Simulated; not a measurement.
Results of a calculation; reference values are marked as such.
Species: the titanium ion Ti3+. Configuration: [Ar] 3d1 (the NIST ground configuration).

Code: a radial shooting solver on a logarithmic mesh with Libxc functionals. Model: scalar-relativistic Kohn-Sham, LDA (Slater exchange, Perdew-Wang correlation), spin-polarised, spherical densities, point nucleus; open shells are filled with parallel spins first.

Energy parts (hartree):
total: -849.95081
kinetic: 856.70323
electron-nucleus: -1999.57422
Hartree: 332.11006
exchange-correlation: -39.18987

Orbitals (lengths in bohr, moments of r in powers of bohr; r(90%) holds 90 % of the orbital's charge):
| orbital | occ. | eigenvalue (hartree) | r(90%) |
|---|---|---|---|
| 1s down | 1 | -179.6905 | 0.125 |
| 1s up | 1 | -179.6904 | 0.125 |
| 2s up | 1 | -20.93638 | 0.507 |
| 2s down | 1 | -20.92165 | 0.506 |
| 2p up | 3 | -17.57078 | 0.478 |
| 2p down | 3 | -17.55925 | 0.478 |
| 3s up | 1 | -3.49986 | 1.48 |
| 3s down | 1 | -3.46089 | 1.49 |
| 3p up | 3 | -2.62395 | 1.62 |
| 3p down | 3 | -2.58576 | 1.62 |
| 3d up | 1 | -1.30067 | 2.07 |
| 3d down | 0 | -1.26424 | 2.09 |
| 4s up | 0 | -0.97489 | 3.73 |
| 4s down | 0 | -0.95558 | 3.77 |
| 4p up | 0 | -0.76682 | 4.25 |
| 4p down | 0 | -0.75127 | 4.31 |
| 4d up | 0 | -0.48045 | 5.74 |
| 4d down | 0 | -0.47181 | 5.84 |
| 4f up | 0 | -0.31601 | 7.41 |
| 4f down | 0 | -0.31175 | 7.54 |

The highest occupied level is 3d up at -35.393 eV. The density falls to 0.001 e/bohr^3 at r = 2.77 bohr. Spin moment in Bohr magnetons: 1.

Time and hardware: the run behind this took 0.21 s on one thread (processor not recorded).
